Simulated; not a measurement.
Calculated with an electronic-structure code (gas phase, PBE0-D4/def2-TZVP geometries, no zero-point term in ΔE). CCSD(T)/CBS adds triple-zeta CCSD(T) − MP2 to the extrapolated MP2 energy (def2 sets, frozen cores). For Br outer-core shells are correlated without core-valence functions, which leaves a few kJ/mol of doubt a bond. Scalar relativity is left out up to krypton. One conformer a species, not always the lowest.

Consider the redistribution: `CO[Si](O)([SiH3])Br` + `C[SiH]1CO1` → `CO[Si](C)(O)Br` + `[SiH3][SiH]1CO1`.

```
              species  CCSD(T)/CBS(def2) energy (Eh)
`CO[Si](O)([SiH3])Br`                    -3344.22679
         `C[SiH]1CO1`                     -443.95856
     `CO[Si](C)(O)Br`                    -3093.23026
    `[SiH3][SiH]1CO1`                     -694.95910
```

Problem. Work out ΔE.

Solution. ΔE = (-3093.23026) + (-694.95910) − (-3344.22679) − (-443.95856) = -0.00401 Eh = -10.5 kJ/mol.

Largest T1 diagnostic among the species: 0.015.

Wall times of runs on species here: PBE0-D4/def2-TZVP vibrational analysis (2 runs), 2.3 to 2.9 min each. They ran on 2 threads of Arm Neoverse V1 or Arm Neoverse V2. Shared hosts; development build.
